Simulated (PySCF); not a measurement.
## Po⁺: ionisation energy

Po⁺ [Xe] 4f14 5d10 6s2 6p3 (4S) → Po²⁺ [Xe] 4f14 5d10 6s2 6p2 (3P), as a difference of total energies. Calculation: PySCF 2.14, in aug-cc-pVTZ-PP with ECP60MDF (6s5p4d2f, 55 functions); scalar relativity through the core potential. Correlated levels: valence: 5s2 5p6 5d10 frozen. The calculations carry no spin-orbit coupling.

| method | ionisation energy (eV) |
| --- | --- |
| UHF | 17.474 |
| MP2 (valence) | 17.828 |
| SCS-MP2 (valence) | 17.718 |
| CCSD (valence) | 17.836 |
| CCSD(T) (valence) | 17.855 |

How much does correlation contribute at CCSD(T) (valence)?

17.855 − (17.474) = 0.381 eV, measured against UHF.

Spin-orbit coupling is strong in these open shells (close to jj coupling). The scalar numbers leave it out and a first-order estimate fails, so it can dominate the gap to the real levels.

Errors of the correlated levels include the incompleteness of this basis and the frozen core.

For comparison: 19.3 ± 1.7 eV (semi-empirical (NIST evaluation); NIST Atomic Spectra Database, ionization energies).
